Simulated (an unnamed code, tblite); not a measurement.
Cost and result up the ladder for 1-ethyl-3-methylimidazolium tris(triflyl)methide, `CCn1cc[n+](C)c1.O=S(=O)([C-](S(=O)(=O)C(F)(F)F)S(=O)(=O)C(F)(F)F)C(F)(F)F` (41 atoms). The state is a singlet with charge 0. Geometry: r2SCAN-D4/def2-SVP.

The unnamed code on 2 threads of AMD EPYC 7R13 on a shared host and a share (18 GiB) of an NVIDIA H100 80GB HBM3; xTB runs through tblite. Times are rough, summed over both states, and most runs start from the orbitals of an earlier one. PBE0-D4/def2-SVP serves as the yardstick here, not as an exact answer. The other state is a doublet.

The xTB rows come from tblite. HSE06 is defined as in plane-wave codes, on full-range PBE exchange. Single mean-field runs in def2-SVP are fitted with def2-universal-jkfit.

Raw xTB energies of ions are shifted by several eV.

```csv
level,functions,wall time,vertical IE (eV),difference from PBE0-D4/def2-SVP (eV)
GFN2-xTB,146,-,13.82,4.95
GFN1-xTB,157,-,14.53,5.66
PBE-D4/def2-SVP,487,22 s,8.23,-0.64
PBE0-D4/def2-SVP (with forces),487,23 s,8.87,0.00
HSE06-D4/def2-SVP,487,27 s,8.85,-0.02
```
